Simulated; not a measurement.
Relaxation of (LiMe)2 ring (C₂H₆Li₂) with RKS PBE0-D4/def2-TZVP.

```sh
$ dft run in.yaml --threads 4 --pin off --events-out ev --progress --plain --max-ram 3916MiB
```

```yaml
crystal:
  periodic: [false, false, false]
  atoms:
    - {symbol: Li, position_ang: [0.962290, 0.187490, 0.480550]}
    - {symbol: C, position_ang: [0.344840, 1.414080, -1.239450]}
    - {symbol: Li, position_ang: [-0.832450, -0.341370, -0.625540]}
    - {symbol: C, position_ang: [-0.334650, -1.425560, 1.225030]}
    - {symbol: H, position_ang: [-0.606280, 1.877660, -1.528500]}
    - {symbol: H, position_ang: [0.876390, 1.252510, -2.178670]}
    - {symbol: H, position_ang: [0.887220, 2.232880, -0.750190]}
    - {symbol: H, position_ang: [-0.857290, -1.008800, 2.091620]}
    - {symbol: H, position_ang: [-0.976240, -2.246180, 0.883280]}
    - {symbol: H, position_ang: [0.536170, -1.942700, 1.641850]}
basis:
  gaussian: {orbitals: def2-TZVP}
hamiltonian: {xc: pbe0, dispersion: d4}
scf: {lower_state_search: "off"}
output: {orbitals: {seedname: orbitals}}
relax: {f_tol: 0.02, max_steps: 100}
```

It took 4.8 s on 4 threads of Arm Neoverse V1 on a shared host.

Positions (Å) and forces (eV/Å) at steps 1, 2, 3, 4 of 4:

```xyz
10
step=1 energy=-2578.1218 eV
Li    0.962    0.187    0.481   -0.162   -0.001   -0.048
C     0.345    1.414   -1.239   -0.115   -0.734    0.536
Li   -0.832   -0.341   -0.626    0.096    0.075    0.113
C    -0.335   -1.426    1.225    0.172    0.645   -0.588
H    -0.606    1.878   -1.528   -0.153    0.107   -0.019
H     0.876    1.253   -2.179    0.121   -0.083   -0.183
H     0.887    2.233   -0.750    0.050    0.139    0.088
H    -0.857   -1.009    2.092   -0.099    0.077    0.148
H    -0.976   -2.246    0.883   -0.076   -0.122   -0.085
H     0.536   -1.943    1.642    0.167   -0.104    0.038
10
step=2 energy=-2578.2166 eV
Li    0.948    0.228    0.522   -0.189   -0.040   -0.093
C     0.320    1.319   -1.160   -0.021   -0.228    0.104
Li   -0.877   -0.312   -0.600    0.165    0.070    0.120
C    -0.313   -1.325    1.152    0.022    0.205   -0.101
H    -0.616    1.805   -1.480   -0.010    0.087   -0.053
H     0.864    1.102   -2.088    0.023    0.058   -0.066
H     0.875    2.148   -0.693    0.027    0.107   -0.031
H    -0.842   -0.968    2.049   -0.004   -0.066    0.020
H    -0.937   -2.146    0.767   -0.032   -0.102    0.043
H     0.576   -1.851    1.532    0.019   -0.090    0.056
10
step=3 energy=-2578.2263 eV
Li    0.923    0.235    0.524   -0.072   -0.018   -0.042
C     0.322    1.324   -1.165   -0.021   -0.083    0.059
Li   -0.874   -0.296   -0.581    0.068    0.024    0.046
C    -0.314   -1.331    1.156    0.002    0.088   -0.044
H    -0.605    1.822   -1.499   -0.004    0.021   -0.023
H     0.868    1.104   -2.094    0.008    0.013   -0.021
H     0.880    2.161   -0.713    0.018    0.033   -0.008
H    -0.843   -0.996    2.062    0.001   -0.030    0.010
H    -0.933   -2.160    0.775   -0.015   -0.027    0.004
H     0.575   -1.862    1.534    0.016   -0.021    0.018
10
step=4 energy=-2578.2283 eV
Li    0.901    0.249    0.532    0.008    0.004    0.008
C     0.320    1.325   -1.163   -0.002   -0.009    0.006
Li   -0.879   -0.276   -0.558   -0.011    0.001   -0.004
C    -0.316   -1.328    1.160    0.000    0.009   -0.005
H    -0.596    1.829   -1.519    0.001    0.002   -0.001
H     0.870    1.082   -2.085    0.002   -0.003   -0.001
H     0.887    2.168   -0.730   -0.001    0.000   -0.001
H    -0.843   -1.030    2.079   -0.001   -0.002    0.002
H    -0.927   -2.159    0.764    0.003   -0.001   -0.001
H     0.582   -1.859    1.520    0.001   -0.001   -0.003
```
